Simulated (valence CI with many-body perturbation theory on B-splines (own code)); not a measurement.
Results of a calculation; reference values are marked as such.
## Db91+: what each term of the Hamiltonian does

Method: relativistic CI+MBPT: four valence electrons over a frozen Dirac-Fock core [Ne], a basis of 11 s, 11 p, 9 d, 7 f, 5 g, 2 h, 1 i functions for each j, with the one-electron correlation potential Σ1, the two-electron term Σ2, the three-electron term Σ3, Breit, model QED; selected CI, second order for the rest (own B-spline code, finite nucleus).

No measured spectrum was set against this ion. As an estimate, large intervals hold to a few tenths of a per cent, small ones and those within an open d or f shell to about a per cent.

Each rung adds one term. CI alone is the Dirac-Coulomb CI over the frozen core; QED comes last and gives the full result, which names the levels. Energies are above (3s^2 3p1/2^2) J=0 on the same rung, in × 10³ cm⁻¹.

Levels are named by their leading jj configuration (3d3/2^4 stands for four electrons in 3d with j = 3/2), which in mixed levels can hold well under half, so a name can repeat and another be missing. Letters in brackets count levels of one name in rising energy.

```tsv
Level	CI alone	Σ1	Σ2	Σ3	Breit	QED	Full
(3s^2 3p1/2 3p3/2) J=1	16900	+4.71	+3.37	-0.07	-192.39	+0.67	16716
(3s^2 3p1/2 3p3/2) J=2	17014	+4.71	+2.98	-0.25	-205.21	+0.57	16817
(3s 3p1/2^2 3p3/2) J=2	19383	+1.21	+1.96	+0.59	-76.07	-120.30	19190
(3s 3p1/2^2 3p3/2) J=1	19647	+1.31	+0.34	-0.05	-104.01	-94.55	19450
(3s^2 3p1/2 3d3/2) J=2	19733	+1.58	+0.82	-1.16	-206.47	-41.25	19487
(3s^2 3p1/2 3d3/2) J=1	20407	+1.49	-6.64	-1.93	-152.71	-67.62	20180
(3s 3p1/2^2 3d3/2) J=1	22253	-1.94	-1.17	-0.87	-59.61	-162.52	22027
(3s 3p1/2^2 3d3/2) J=2	22367	-1.93	-1.49	-1.17	-70.42	-162.43	22129
(3s^2 3p1/2 3d5/2) J=2	23308	+4.67	-1.67	-1.91	-257.12	-30.87	23021
(3s^2 3p1/2 3d5/2) J=3	23363	+4.69	-0.84	-2.08	-278.71	-30.32	23056
(3s 3p1/2^2 3d5/2) J=3	25803	+1.15	-3.08	-1.55	-139.42	-155.40	25504
(3s 3p1/2^2 3d5/2) J=2	25985	+1.15	-3.27	-2.11	-129.30	-155.54	25696
(3s^2 3p3/2^2) J=2	34020	+9.40	+6.19	-0.40	-382.60	-0.10	33652
(3s^2 3p3/2^2) J=0	34260	+9.40	+5.70	-0.63	-366.87	-0.29	33908
(3s 3p1/2 3p3/2^2) J=2 [a]	36114	+5.92	+7.03	+0.50	-262.99	-117.83	35746
(3s 3p1/2 3p3/2^2) J=3	36395	+5.93	+5.25	+0.25	-287.08	-119.09	36000
(3s 3p1/2 3p3/2^2) J=0	36444	+5.97	+6.52	+0.11	-269.58	-102.02	36085
(3s 3p1/2 3p3/2^2) J=2 [b]	36629	+6.04	+3.59	-0.23	-317.80	-86.47	36234
(3s 3p1/2 3p3/2^2) J=1 [a]	36664	+6.00	+3.70	-0.22	-300.97	-92.40	36281
```

The middle columns are the shifts that each term adds.

(1) How does the ionisation energy move along the ladder, and which term matters most?

Answers

(1) CI alone 16211, + Σ1 16212, + Σ2 16213, + Σ3 16212, + Breit 16172, + QED 16167 eV. The largest step is Breit, -41 eV. NIST lists 16200 ± 300 eV (theoretical).

Time and hardware: the calculation behind this took 3.6 min on one thread of Arm Neoverse V1. The host was shared, so the time is rough.
